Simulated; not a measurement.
Values are calculated unless marked as measured or tabulated.
Md4+, 97 electrons, occupied as [Xe] 4f14 5d10 5f11 6s1 6p6 6f1 (not the ground configuration). Level of theory: Dirac Kohn-Sham, PBEsol, spin-unpolarised, spherical densities, point nucleus; open shells are shared between the two j in proportion to 2j + 1 (a radial shooting solver on a logarithmic mesh with Libxc functionals).

Radial electron density D(r) = 4 pi r^2 rho(r):

```
   r/bohr * D(r) (the largest magnitude, 195, reaches the edge; | marks zero)
 0.001777 |                    *
 0.002448 |                           *
 0.003371 |                                   *
 0.004642 |                                          *
 0.006393 |                                              *
 0.008803 |                                             *
  0.01212 |                                         *
   0.0167 |                                        *
  0.02281 |                                             *
  0.03141 |                                                      *
  0.04326 |                                                      *
  0.05957 |                                              *
  0.08203 |                                                  *
    0.113 |                                                      *
   0.1556 |                                       *
   0.2142 |                                       *
   0.2927 |                                     *
   0.4031 |                  *
   0.5551 |              *
   0.7644 |           *
    1.053 |     *
     1.45 |  *
    1.996 |*
    2.749 *
    3.756 *
    5.173 *
    7.123 *
     9.81 *
```

D(r) has 4 maxima, at r = 0.00727, 0.0366, 0.103, 0.249 bohr, and minima at 0.0158, 0.0640, 0.181 bohr, inside which lie 2.14, 10.71, 30.34 electrons.

Timing: the calculation behind this took 0.23 s of wall time on one thread of Arm Neoverse V2. The host was shared with other jobs.
